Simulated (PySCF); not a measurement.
Order these species by their calculated properties.

All species are isolated and taken at one optimised geometry, non-relativistic unless stated. Electronic properties by PySCF.

Dipoles, sizes and rotational constants follow the conformer. The torsions of the flexible species, by atom-mapped SMILES:
- `[CH2:1]=[CH:2][CH2:3][O:4][C:5]([CH3:6])=[S:7]`: C1–C2–C3–O4 136°, C2–C3–O4–C5 177°, C3–O4–C5–C6 180°
- `[N:1]#[C:2]/[C:3]([F:4])=[C:5](/[C:6]#[N:7])[CH2:8][F:9]`: C3–C5–C8–F9 0°
- `[O:1]=[CH:2][O:3][SiH3:4]`: O1–C2–O3–Si4 0°
- `[CH3:1][PH:2][CH2:3][CH2:4][C:5]#[N:6]`: C1–P2–C3–C4 171°, P2–C3–C4–C5 178°
- `[F:1][CH2:2][C:3]([F:4])([F:5])[CH:6]([F:7])[F:8]`: F1–C2–C3–F4 -169°, C2–C3–C6–F7 -169°

Problem. Rank by dipole moment, highest first (PBE0/def2-SVPD at GFN2-xTB geometries).
A. `C(=C)COC(=S)C`
B. `C(CPC)C#N`
C. `C1[S@](=O)[C@H](C)CC=1`
D. `N#C/C(F)=C(/C#N)CF`
E. `O=CO[SiH3]`

Solution. C (4.17 D), B (3.82 D), A (2.37 D), D (2.14 D), E (1.96 D).

Problem. Rank by lowest singlet excitation, highest first (TDDFT PBE0/def2-SVPD at GFN2-xTB geometries).
A. `N#C/C(F)=C(/C#N)CF`
B. `O=CO[SiH3]`
C. `C=CCOC(C)=S`
D. `C(C#N)CPC`

Solution. D (6.24 eV), B (5.85 eV), A (5.40 eV), C (3.42 eV).

Problem. Give the two extremes of that set as wavelengths.

Solution. `C=CCOC(C)=S`: 363 nm; `CPCCC#N`: 199 nm.

Problem. Rank by static isotropic polarisability, lowest first (PBE0/def2-SVPD at GFN2-xTB geometries).
A. `CPCCC#N`
B. `N#C/C(F)=C(/C#N)CF`
C. `C(C=C)OC(C)=S`
D. `O=CO[SiH3]`

Solution. D (44.9 au), B (72.6 au), A (78.6 au), C (88.5 au).

Problem. Give the two extremes of that set as polarisability volumes in Å³.

Solution. `O=CO[SiH3]`: 6.65 Å³; `C=CCOC(C)=S`: 13.12 Å³.

Problem. Rank by smallest rotational constant, lowest first (GFN2-xTB).
A. `FCC(F)(F)C(F)F`
B. `CPCCC#N`
C. `N#C/C(F)=C(/C#N)CF`
D. `C#Cc1pcpc([SiH3])p1`
E. `C[C@@H]1CC=C[S@@]1=O`

Solution. D (0.453 GHz), C (0.882 GHz), B (1.017 GHz), A (1.431 GHz), E (1.657 GHz).

Problem. Rank by electronic spatial extent ⟨r²⟩ about the centre of nuclear charge, lowest first (PBE0/def2-SVPD at GFN2-xTB geometries).
A. `C[C@@H]1CC=C[S@@]1=O`
B. `O=CO[SiH3]`
C. `C=CCOC(C)=S`
D. `N#C/C(F)=C(/C#N)CF`
E. `CPCCC#N`

Solution. B (374 bohr²), A (802 bohr²), E (1093 bohr²), D (1155 bohr²), C (1244 bohr²).

Problem. Give the two extremes of that set in Å².

Solution. `O=CO[SiH3]`: 105 Å²; `C=CCOC(C)=S`: 348 Å².

Problem. Rank by HOMO energy, lowest first (PBE0/def2-SVPD at GFN2-xTB geometries).
A. `C(C=C)OC(=S)C`
B. `C[C@@H]1CC=C[S@@]1=O`
C. `FC/C(=C(\C#N)F)C#N`
D. `CPCCC#N`
E. `O=CO[SiH3]`

Solution. C (-8.83 eV), E (-8.56 eV), D (-7.32 eV), B (-6.65 eV), A (-6.51 eV).

Problem. Give the two extremes of that set in hartree.

Solution. `N#C/C(F)=C(/C#N)CF`: -0.324 Eh; `C=CCOC(C)=S`: -0.239 Eh.

Time and hardware: 7 timed runs behind this (inputs of 8 to 15 atoms) took 6.3 to 72 s of wall time each (median 34 s), on one thread of Arm Neoverse N1 or Arm Neoverse V2 (where recorded). Some hosts were shared with other jobs.
